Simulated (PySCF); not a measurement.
# Stationary points of AtF3

Computed with PBE0 in PySCF with At def2-TZVP with ECP60, F def2-TZVP; scalar-relativistic core potentials, no spin–orbit coupling; density-fitted integrals.

Relaxations began from a few typed shapes. The search is not exhaustive: other isomers or separated fragments can lie lower, and high-lying points may rest on an excited occupation.

```csv
spin,group,bonds,angles,imaginary modes (cm⁻¹),ΔE (kJ/mol),ΔE with ZPE (kJ/mol)
singlet,C2v,"At–F 1.950 Å, At–F 2.033 Å (×2)","F–At–F 85.6° (×2), F–At–F 171.2°",none,0.0,0.0
singlet,D3h,At–F 2.028 Å (×3),F–At–F 120.0° (×3),none,7.4,6.0
```

The lowest minimum found is the singlet C2v: At–F 1.950 Å, At–F 2.033 Å (×2); F–At–F 85.6° (×2), F–At–F 171.2°.

Counting electrons, astatine keeps 4 of its valence electrons outside its bonds, so the VSEPR class is AX3E2 and the expected shape is T-shaped (C2v), as computed.

For the lowest minimum: spin–orbit coupling, left out here, can matter for elements this heavy.

Time and hardware: of two timed runs behind this (inputs of 4 atoms), the shorter took 25 s of wall time and the longer 40 s, on 4 threads (processor not recorded).
